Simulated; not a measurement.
Calculated with an electronic-structure code (gas phase, PBE0-D4/def2-TZVP geometries, no zero-point term in ΔE). CBS: MP2 limit from def2 TZ/QZ plus the TZ coupled-cluster correction, frozen cores. This one scheme is used for every species. For Ga outer-core shells are correlated without core-valence functions, which leaves a few kJ/mol of doubt a bond. Scalar relativity is left out up to krypton.

Consider the redistribution: `[F][GaH][ZnH]` + SiH₄ → `[ZnH2]` + `[F][GaH][SiH3]`.

`[F][GaH][ZnH]`:

Cartesian coordinates in Å:
```
F -1.041 0.176 1.934
Ga -0.582 -0.604 0.406
Zn 0.968 0.772 -0.900
H -1.299 -2.003 0.279
H 1.954 1.659 -1.720
```

SiH₄:

```xyz
5

Si    0.000    0.000    0.000
H     1.019   -0.840   -0.678
H     0.189   -0.083    1.470
H    -1.357   -0.488   -0.353
H     0.149    1.410   -0.439
```

`[ZnH2]`:

Z-matrix (Å, degrees):
```
Zn
H 1 1.544
H 1 1.544 2 180.0
```

`[F][GaH][SiH3]`:

Z-matrix (Å, degrees):
```
Si
Ga 1 2.406
H 1 1.487 2 109.6
H 1 1.487 2 109.4 3 119.3
H 1 1.487 2 111.2 3 -120.5
F 2 1.766 1 112.7 3 -56.8
H 2 1.565 1 135.0 3 123.4
```

```json
{"species": "`[F][GaH][ZnH]`", "HF/def2-SVP energy (Eh)": "-3801.10653"}
{"species": "SiH₄", "HF/def2-SVP energy (Eh)": "-291.15391"}
{"species": "`[ZnH2]`", "HF/def2-SVP energy (Eh)": "-1778.68216"}
{"species": "`[F][GaH][SiH3]`", "HF/def2-SVP energy (Eh)": "-2313.55992"}
```

Work out ΔE.

ΔE = (-1778.68216) + (-2313.55992) − (-3801.10653) − (-291.15391) = 0.01836 Eh = +0.50 eV. CCSD(T)/CBS gives +0.35 eV.

What do rigid-rotor, harmonic-oscillator terms from PBE0-D4/def2-TZVP frequencies (298.15 K, 1 bar) make of the CCSD(T)/CBS value? (Estimate.)

The calculation gave: ΔZPE = -0.04 eV, ΔH = +0.32 eV, ΔS = 12 J/(mol·K), ΔG = +0.28 eV. Modes under 50 cm⁻¹ make the entropy rough.

Largest T1 diagnostic among the species: 0.016.

At CCSD(T), def2-SVP lies +0.09 eV from the extrapolated value and def2-TZVPP −0.04 eV. The D4 term adds −0.04 eV with B3LYP and −0.02 eV with PBE0; it sums over pairs of atoms, weighted by their polarisabilities, and B3LYP, whose exchange is more repulsive, gets the larger term. In def2-TZVPP, CCSD(T) changes the Hartree–Fock value by −0.15 eV (the triples alone add −0.02 eV) and MP2 by −0.14 eV.

B3LYP here is the variant with VWN-RPA as its local correlation; programs differ in this.

Wall times of runs on species here (3 to 7 atoms): CCSD(T)/def2-SVP single point (2 runs), 0.15 to 1.7 s each; PBE0-D4/def2-TZVPP single point (4 runs), 0.45 to 2.8 s each; PBE0-D4/def2-TZVP relaxation (4 runs), 2 to 17 s each; CCSD(T)/def2-TZVPP single point (2 runs), 1 to 29 s each; PBE0-D4/def2-TZVP vibrational analysis (4 runs), 9 to 61 s each. They ran on 2 to 4 threads of Arm Neoverse V2 (where recorded). Some hosts were shared with other jobs. The program was a development build.
